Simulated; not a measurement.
Final energies of IrH3 in kcal/mol relative to the state "singlet", each level at its own relaxed geometry (unnamed code in def2-TZVP with def2 ECPs; no orbitals frozen; open shells unrestricted; singlets unrestricted at PBE, unrestricted at r2SCAN, unrestricted at B3LYP (VWN5), unrestricted at PBE0, unrestricted at CCSD(T)). Multiplicity 3 is not shown (unconverged, doubtful, dissociated or too high). An optimiser finds the nearest stationary point, so a lower structure may exist.

The multiplicity alone is fixed; the levels may sit in different spatial states of the open shells.

CCSD(T) started from a stationary point reached with PBE0/def2-TZVP with def2 ECPs, and so inherits that basin.

The structure taken as zero, at CCSD(T)/def2-TZVP with def2 ECPs:

```xyz
4

Ir     0.0098     0.0272     0.6666
H      1.2489    -0.0166    -0.2404
H     -0.6235     1.0784    -0.2574
H     -0.6353    -1.0890    -0.1689
```
Charge 0, spin multiplicity 1.

```json
[
 {"state": "singlet", "ends at CCSD(T) as": "bonds of the start, pyramidal, angles summing to 269° (C3v)", "PBE": "0.0", "r2SCAN": "0.0", "B3LYP (VWN5)": "0.0", "PBE0": "0.0", "CCSD(T)": "0.0"},
 {"state": "quintet", "ends at CCSD(T) as": "bonds of the start, trigonal planar (C2v)", "PBE": "89.0", "r2SCAN": "79.7", "B3LYP (VWN5)": "84.0", "PBE0": "82.2", "CCSD(T)": "80.3"}
]
```

Frozen orbitals beyond the core potentials: 0. Spin–orbit coupling is left out, which matters for heavy atoms.
